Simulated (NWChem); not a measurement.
```json
[
 {"": "A", "SMILES": "[SiH3][O][GaH2]", "formula": "GaSiH5O", "geometry optimised at": "PBE0/def2-SVP"},
 {"": "B", "SMILES": "[OH][AlH][OH]", "formula": "AlH3O2", "geometry optimised at": "PBE0/def2-SVP"},
 {"": "C", "SMILES": "PBP", "formula": "BP2H5", "geometry optimised at": "PBE-D3(BJ)/def2-SVP"},
 {"": "D", "SMILES": "[SiH3]N([SiH3])[SiH3]", "formula": "Si3NH9", "geometry optimised at": "PBE0/def2-SVP"}
]
```

Task: Rank by static isotropic polarisability, lowest first, as NWChem gives it at PBE0/aug-cc-pVDZ. Flexible species stand in one conformer each, which need not be the lowest.

Result: B (34.7 bohr³), A (61.2 bohr³), C (76.4 bohr³), D (90.8 bohr³)
